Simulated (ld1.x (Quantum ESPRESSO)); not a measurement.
## BLYP ultrasoft dataset for Ga (Z = 31), scalar-relativistic all-electron reference.

ld1.x (Quantum ESPRESSO) 7.5 input, shortened:

```
&input
   title='Ga', zed=31., rel=1, dft='BLYP', iswitch=3,
   config='[Ar] 3d10 4s2 4p1'
 /
 &inputp
   pseudotype=3, tm=.true., lloc=-2, rcloc=2.10,
   nlcc=.true., new_core_ps=.true., rcore=1.30,
   which_augfun='PSQ', rmatch_augfun=1.40
 /
4
4S  1  0   2.00   0.00  1.50  1.95  0.0
4S  1  0   0.00  -0.20  1.50  1.95  0.0
4P  2  1   1.00   0.00  2.00  2.70  0.0
4P  2  1   0.00   2.50  2.00  2.70  0.0
 &test
   configts(1)='4s2 4p1'
 /
```

All-electron outer shells of the reference configuration (BLYP, scalar-relativistic, ld1.x):

```tsv
shell	level (eV)	outermost node (bohr)	outermost maximum (bohr)
3p	-98.64	0.24	0.56
3d	-19.04	–	0.53
4s	-8.91	0.81	1.87
4p	-2.51	0.87	2.53
```

Question: Does the generator finish with these settings?

Answer: Yes, a potential is produced and its reference levels are reproduced.

Question: Estimate the cutoffs (Ry, on a coarse ladder) from which the occupation-weighted sum of valence levels, in a spherical-Bessel basis at the reference potential, stays within 10 and 1 mRy of its value at 400 Ry.

Answer: 6 Ry and 10 Ry.

Question: Does the potential have ghost states?

Answer: No extra level below or beside the all-electron valence levels (s, p, d, f tested).

Question: Is the overlap operator S = 1 + Σ q|β⟩⟨β| positive definite (Bessel basis up to 400 Ry)?

Answer: Yes: its lowest eigenvalue is 0.42 (s channel).

Question: Tests: 4s2 4p0; 4s1 4p0; 4s2 4p0.5; 4s1 4p2; 4s1 4p1; 4s0 4p3; 4s2 4p1.3. Which has the largest error in its energy relative to the reference configuration, and how large is it?

Answer: 4s1 4p0, with -190 meV (all-electron minus pseudo) on +26.91 eV.

Cost: the run behind this took 1.1 s of wall time on one thread (processor not recorded).
